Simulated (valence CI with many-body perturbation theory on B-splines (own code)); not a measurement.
**Questions on Sg XXXIV**

Computed by relativistic CI+MBPT: five valence electrons over a frozen Dirac-Fock core [Xe] 4f14, radial functions for each j: 7 s, 7 p, 8 d, 6 f, 4 g, 1 h, with the one-electron correlation potential Σ1 (screened to all orders), the two-electron term Σ2, the three-electron term Σ3, Breit, model QED; selected single and double excitations, second order for the rest, scaled by the run's own slope (own B-spline code, finite nucleus).

The last digits are not significant, and no measured levels were compared; by estimate large intervals hold to a few tenths of a per cent, small ones and those within an open d or f shell to about a per cent. Excitations out of the core, of the other parity, are not computed and may begin above about 114 eV (a cautious bound); beyond it only levels of the ground parity were kept, without lifetimes.

Levels are named by their leading jj configuration (3d3/2^4 stands for four electrons in 3d with j = 3/2), which in mixed levels can hold well under half, so a name can repeat and another be missing.

Rates and lifetimes use the calculated energies. Strong lines usually hold to 10 to 20 %, long lifetimes can be off by a factor of two.

Question: What is the ground level?

Answer: (5d3/2^4 5d5/2) J=5/2, composition 26 % 5d⁵ ²D + 23 % 5d⁵ ⁴P + 19 % 5d⁵ ²F, g = 1.257.

Question: What is the ionisation energy?

Answer: 1074.9 eV; NIST lists 1073 ± 5 eV (theoretical).

Question: How well does LS coupling describe the low levels?

Answer: Among the lowest 20 levels the leading LS term, summed over configurations, holds 49 % on average. For single configurations the figures are 49 % in LS and 98 % in jj coupling. Terms mix most in the J = 5/2 level at 0 cm⁻¹, where the leading one holds 26 %.

Time and hardware: the calculation behind this took 12 min on one thread of Intel Xeon at 2.3 GHz. The host was shared with other jobs.
